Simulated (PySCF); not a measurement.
Match the calculated data to a structure.

All candidates are C6H8FP.

| technique | computed result |
| --- | --- |
| Rotational structure | rotational constants A, B, C: 2.413, 1.433, 0.924 GHz [GFN2-xTB] |
| Dipole | 0.66 D [B3LYP/def2-SVPD] |
| 13C NMR | chemical shifts (computed TMS as zero) by class: 171.3 (1 C), 136.2 (1 C), 125.7 (1 C), 119.2 (1 C), 29.5 (1 C), 24.3 (1 C) ppm [GIAO PBE0/pcSseg-1] |
| Polarisability | 98.9 au [B3LYP/def2-SVPD] |
| Triplet | lowest triplet excitation (Tamm–Dancoff): 3.15 eV [TDA B3LYP/def2-SVPD] |
| NMR, other nuclei | isotropic shieldings of nuclei other than C and H, by class: 281 (1 F), 413 (1 P) ppm [GIAO PBE0/pcSseg-1] |

Electronic properties: PySCF, gas phase, density fitting. Levels stand in brackets. Geometry: GFN2-xTB, one conformer, isolated molecule. NMR values are class means; diastereotopic atoms form classes of their own.

Problem. Which candidate is it?
A. `C=CP1CC=C(F)C1`
B. `C=CC1=C(F)CPC1`
C. `C=CC1=C(F)CCP1`
D. `F/C=P/C1=CCCC1`
E. `CP1C=CC(F)C=C1`

Solution. B. It is `C=CC1=C(F)CPC1`. Numbering: `[CH2:1]=[CH:2][C:3]1=[C:4]([F:5])[CH2:6][PH:7][CH2:8]1`. 6 carbons fall into 6 classes; from least to most shielded: vinylic C–F carbon [C4] (171.3 ppm), alkene CH carbon [C2] (136.2 ppm), fully substituted alkene carbon [C3] (125.7 ppm), terminal =CH2 carbon [C1] (119.2 ppm), ring sp3 carbon bound to phosphorus [C6] (29.5 ppm), ring sp3 carbon bound to phosphorus [C8] (24.3 ppm). The other shieldings belong to: 281 ppm, vinyl fluorine [F5]; 413 ppm, phosphine phosphorus [P7]. The optimised geometry has point group C1 and is an asymmetric top.

The others, at the same levels:
- `C=CC1=C(F)CCP1` fails: its computed 13C shifts are 172.8 (1 C), 135.9 (1 C), 124.7 (1 C), 118.8 (1 C), 38.9 (1 C), 17.7 (1 C) ppm, rotational constant A is 2.165 GHz (against 2.413 GHz) and smallest rotational constant is 0.983 GHz (against 0.924 GHz).
- `F/C=P/C1=CCCC1` fails: its computed 13C shifts are 222.0 (1 C), 157.0 (1 C), 149.5 (1 C), 39.3 (1 C), 38.9 (1 C), 26.8 (1 C) ppm, rotational constant A is 4.780 GHz (against 2.413 GHz) and smallest rotational constant is 0.755 GHz (against 0.924 GHz).
- `C=CP1CC=C(F)C1` fails: its computed 13C shifts are 173.2 (1 C), 150.5 (1 C), 138.4 (1 C), 109.4 (1 C), 35.2 (1 C), 31.9 (1 C) ppm, lowest triplet excitation (Tamm–Dancoff) is 4.42 eV (against 3.15 eV) and static isotropic polarisability is 94.1 au (against 98.9 au).
- `CP1C=CC(F)C=C1` fails: it has 4 carbon classes against 6; its computed 13C shifts are 140.3 (2 C), 137.8 (2 C), 91.4 (1 C), 13.2 (1 C) ppm, rotational constant A is 4.033 GHz (against 2.413 GHz) and smallest rotational constant is 0.988 GHz (against 0.924 GHz).

Cost: 10 timed runs behind this (inputs of 16 atoms) took 24 s to 2.1 min of wall time each (median 50 s), on one thread of various Arm Neoverse and Intel Xeon processors (where recorded). Among them: PBE0/pcSseg-1 NMR shielding (5 runs), 24 to 96 s each; TDDFT B3LYP/def2-SVPD (2 runs), 42 s to 1.8 min each. Each time covers all that its run computed. Some hosts were shared with other jobs.
